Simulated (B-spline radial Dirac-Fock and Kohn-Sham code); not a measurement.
# Binding energies of Pa at several levels of theory

System: the Pa atom in the configuration [Rn] 5f2 6d3 (not the ground configuration).

The density-functional columns are spherical, spin-unpolarised Dirac-Kohn-Sham results without Breit or QED terms: −ε is minus the orbital energy of the initial state and ΔSCF the difference of two total energies. The reference in the last column comes from Dirac-Fock energy differences between relaxed states, corrected for Breit and QED terms. All numbers are from a radial atomic solver, in eV; a selection of levels is shown. For the 1s level of heavy atoms much of the gap between ΔSCF and the reference is the Breit and QED part, -708.1 eV here; for other levels the error of the functional can be larger.

```csv
level,LDA −ε,LDA ΔSCF,Dirac-Fock
K,112544.5,113298.7,112596.0
L1,20934.0,21077.0,21116.4
L2,20204.4,20392.4,20315.4
L3,16583.2,16729.6,16732.8
M1,5262.5,5304.5,5374.5
M2,4925.5,4971.3,5013.4
M3,4093.8,4132.9,4183.0
M4,3548.1,3595.9,3612.7
M5,3378.2,3423.7,3445.6
N1,1328.5,1346.3,1394.1
N2,1176.3,1194.2,1231.6
N3,960.5,976.6,1014.5
N4,714.8,731.0,754.1
N5,674.9,690.7,714.0
N6,352.0,368.3,370.0
N7,341.7,357.8,360.0
O1,291.6,299.9,315.1
O2,232.8,240.7,250.5
O3,182.2,189.4,200.6
O4,95.79,102.2,103.0
O5,88.34,94.58,95.55
"O6,7",1.11,5.28,2.51
P1,44.15,48.38,50.37
P2,27.33,31.27,30.45
P3,19.17,22.82,22.20
"P4,5",1.78,4.38,2.94
```

Values without a named source are computed, but for edge energies of neutral atoms, which are taken from tables.
